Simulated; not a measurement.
Species: Th II. Configuration: [Rn] 6d1 7s2 (the NIST ground configuration).

Method: Dirac Kohn-Sham, LDA (Slater exchange, Perdew-Wang correlation), spin-unpolarised, spherical densities, finite nucleus; open shells fill j = l - 1/2 first; Fermi nuclear charge, rms radius 5.7848 fm; computed with a radial shooting solver on a logarithmic mesh with Libxc functionals.

Energy parts (eV):
| part | energy |
|---|---|
| total | -721332.39 |
| kinetic | 871993.11 |
| electron-nucleus | -1850689.71 |
| Hartree | 269488.08 |
| exchange-correlation | -12123.87 |

Orbitals (lengths in bohr, moments of r in powers of bohr):
1s1/2: occ. 2; eigenvalue (eV) -109590.3; <r^2> 0.0002791; small-component weight 1.21e-01
2s1/2: occ. 2; eigenvalue (eV) -20309.44; <r^2> 0.004125; small-component weight 2.83e-02
2p1/2: occ. 2; eigenvalue (eV) -19594.01; <r^2> 0.002851; small-component weight 2.85e-02
2p3/2: occ. 4; eigenvalue (eV) -16165.02; <r^2> 0.004019; small-component weight 2.43e-02
3s1/2: occ. 2; eigenvalue (eV) -5094.473; <r^2> 0.02668; small-component weight 9.70e-03
3p1/2: occ. 2; eigenvalue (eV) -4764.396; <r^2> 0.02399; small-component weight 9.67e-03
3p3/2: occ. 4; eigenvalue (eV) -3979.218; <r^2> 0.03015; small-component weight 8.43e-03
3d3/2: occ. 4; eigenvalue (eV) -3443.075; <r^2> 0.02268; small-component weight 8.33e-03
3d5/2: occ. 6; eigenvalue (eV) -3281.778; <r^2> 0.02433; small-component weight 8.01e-03
4s1/2: occ. 2; eigenvalue (eV) -1285.103; <r^2> 0.1245; small-component weight 3.49e-03
4p1/2: occ. 2; eigenvalue (eV) -1136.657; <r^2> 0.1244; small-component weight 3.39e-03
4p3/2: occ. 4; eigenvalue (eV) -934.0303; <r^2> 0.1527; small-component weight 2.91e-03
4d3/2: occ. 4; eigenvalue (eV) -693.8250; <r^2> 0.1532; small-component weight 2.71e-03
4d5/2: occ. 6; eigenvalue (eV) -656.3257; <r^2> 0.1623; small-component weight 2.59e-03
4f5/2: occ. 6; eigenvalue (eV) -340.9208; <r^2> 0.1589; small-component weight 2.25e-03
4f7/2: occ. 8; eigenvalue (eV) -331.3590; <r^2> 0.1636; small-component weight 2.20e-03
5s1/2: occ. 2; eigenvalue (eV) -289.0362; <r^2> 0.5449; small-component weight 1.10e-03
5p1/2: occ. 2; eigenvalue (eV) -232.2330; <r^2> 0.5957; small-component weight 1.00e-03
5p3/2: occ. 4; eigenvalue (eV) -185.4931; <r^2> 0.7328; small-component weight 8.44e-04
5d3/2: occ. 4; eigenvalue (eV) -101.9868; <r^2> 0.9485; small-component weight 6.58e-04
5d5/2: occ. 6; eigenvalue (eV) -95.1162; <r^2> 1.009; small-component weight 6.23e-04
6s1/2: occ. 2; eigenvalue (eV) -53.1438; <r^2> 2.622; small-component weight 2.71e-04
6p1/2: occ. 2; eigenvalue (eV) -36.6260; <r^2> 3.276; small-component weight 2.18e-04
6p3/2: occ. 4; eigenvalue (eV) -28.5823; <r^2> 4.177; small-component weight 1.73e-04
7s1/2: occ. 2; eigenvalue (eV) -10.2281; <r^2> 15.34; small-component weight 4.81e-05
6d3/2: occ. 1; eigenvalue (eV) -9.9813; <r^2> 8.982; small-component weight 8.09e-05
6d5/2: occ. 0; eigenvalue (eV) -9.3486; <r^2> 9.735; small-component weight 7.44e-05

The highest occupied level is 6d3/2 at -9.981 eV. The density falls to 0.001 e/bohr^3 at r = 5.09 bohr. The electron density at the nucleus is 5.194e+06 e/bohr^3.

Timing: the run behind this needed 0.22 s of wall time on one thread (processor not recorded).
